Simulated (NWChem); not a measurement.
|  | SMILES | formula | geometry optimised at |
|---|---|---|---|
| A | [Al]([CH]=C)([NH2])[NH2] | C2H7AlN2 | PBE0/def2-SVP |
| B | [F][Bi]([F])[F] | BiF3 | PBE-D3(BJ)/def2-SVP |
| C | [PH2][GaH][PH2] | GaP2H5 | B3LYP/6-31G* (spherical d) |
| D | [O]=[Mo](=[O])([OH])[NH2] | MoNH3O3 | PBE0/def2-SVP |

Question: Rank by dipole moment, lowest first, as NWChem gives it at OLYP/def2-SVP; def2 core potentials past Kr. Flexible species stand in one conformer each, which need not be the lowest.

Answer: A (0.98 D), C (1.47 D), D (2.60 D), B (4.82 D)
